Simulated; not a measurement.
Species: U2+. Configuration: [Rn] 5f4.

Calculated with a radial shooting solver on a logarithmic mesh with Libxc functionals: Dirac Kohn-Sham, PBE, spin-unpolarised, spherical densities, point nucleus; open shells fill j = l - 1/2 first.

Energy parts (eV):
total: -764157.97
kinetic: 937883.71
electron-nucleus: -1973238.04
Hartree: 284220.41
exchange-correlation: -13024.06

Orbitals (lengths in bohr, moments of r in powers of bohr; r(90%) holds 90 % of the orbital's charge):
orbital  occ.  eigenvalue (eV)  r(90%)       <r^4>
1s1/2       2        -115843.9  0.0253   1.953e-07
2s1/2       2        -21640.42  0.0894  0.00002653
2p1/2       2        -20861.33  0.0775  0.00001520
2p3/2       4        -17031.41  0.0910  0.00002872
3s1/2       2        -5468.095   0.217   0.0009441
3p1/2       2        -5115.339   0.209   0.0008018
3p3/2       4        -4232.835   0.235    0.001275
3d3/2       4        -3676.843   0.210   0.0008072
3d5/2       6        -3497.914   0.217   0.0009217
4s1/2       2        -1399.176   0.458     0.01918
4p1/2       2        -1240.487   0.462     0.01957
4p3/2       4        -1010.447   0.513     0.02984
4d3/2       4        -758.4891   0.521     0.03137
4d5/2       6        -716.2112   0.536     0.03525
4f5/2       6        -385.1538   0.546     0.03779
4f7/2       8        -374.1433   0.554     0.04000
5s1/2       2        -316.9443   0.943      0.3494
5p1/2       2        -255.5188   0.990      0.4219
5p3/2       4        -201.2765    1.10      0.6513
5d3/2       4        -111.7652    1.27       1.130
5d5/2       6        -103.7699    1.31       1.290
5f5/2       4         -13.4370    2.54       20.61
5f7/2       0         -12.6748    2.65       24.31
6s1/2       2         -57.6204    2.12       8.845
6p1/2       2         -40.2748    2.41       14.67
6p3/2       4         -31.7756    2.76       25.21

The highest occupied level is 5f5/2 at -13.437 eV. For comparison, the ionisation energy in NIST's Atomic Spectra Database is 19.8 eV (measured). In exact Kohn-Sham theory the highest level is minus the ionisation energy, but local and semilocal functionals leave it too shallow, through self-interaction and a potential that decays too fast; potentials with the right tail come closer. The density falls to 0.001 e/bohr^3 at r = 3.85 bohr. Summed over all electrons, <r^2> = 58.30 bohr^2, which gives a Langevin (diamagnetic) susceptibility term of -46.2 x 10^-6 cm^3/mol.

Beside tabulated values, note that spin-unpolarised runs miss the spin-polarisation part of the exchange energy of open shells.

The run behind this took 0.23 s of wall time on one thread (processor not recorded).
